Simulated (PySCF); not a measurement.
Q: Write Cartesian coordinates for `C=CC(=C)C1CCC1` as optimised with GFN2-xTB.

A: 
```xyz
20
C8H12 angstrom
C      2.561    0.736   -0.294
C      1.934   -0.196   -1.001
C      0.646   -0.804   -0.684
C      0.259   -1.896   -1.345
C     -0.176   -0.179    0.405
C     -0.590    1.298    0.216
C     -1.997    0.944    0.715
C     -1.667   -0.544    0.533
H      3.524    1.112   -0.596
H      2.154    1.153    0.610
H      2.409   -0.588   -1.892
H     -0.657   -2.413   -1.125
H      0.870   -2.325   -2.121
H      0.341   -0.318    1.359
H     -0.047    2.039    0.798
H     -0.577    1.592   -0.832
H     -2.149    1.216    1.758
H     -2.828    1.326    0.126
H     -1.934   -1.209    1.351
H     -2.081   -0.934   -0.394
```

Orientation and origin are arbitrary. Atoms count from 1 in this order. The C–C distances run from 1.327 Å (C1=C2, drawn double) to 1.545 Å (C5–C6, drawn single), a spread of 0.218 Å. Of the pairs four or more bonds apart, H12···H20 is among the closest relative to their van der Waals radii: 2.18 Å, 91 % of the sum of Bondi's values. The 4-membered ring C5–C6–C7–C8 has internal angles of 88.7° to 89.3°; it is puckered, 0.10 Å rms from its mean plane, widest ring torsion 14°.

Bonds between heavy atoms (Å): C1=C2 1.327, C2–C3 1.459, C3=C4 1.333, C3–C5 1.501, C5–C6 1.545, C6–C7 1.534, C7–C8 1.534, C5–C8 1.540.

Structure optimised with GFN2-xTB, isolated species.

Point group: C1 (no symmetry element, even within 0.4 Å). Whether it is a minimum is left open (no frequencies). One conformer, not necessarily the lowest (C1–C2–C3–C4 -168°, C2–C3–C5–C6 59°, C3–C5–C6–C7 137°, C5–C6–C7–C8 -14°, C6–C7–C8–C5 14°, C3–C5–C8–C7 -135°).

The numbers are calculated, not measured.

The PBE0/pcSseg-1 NMR shielding run behind this (20 atoms in its input) needed 28 s on one thread (processor not recorded).
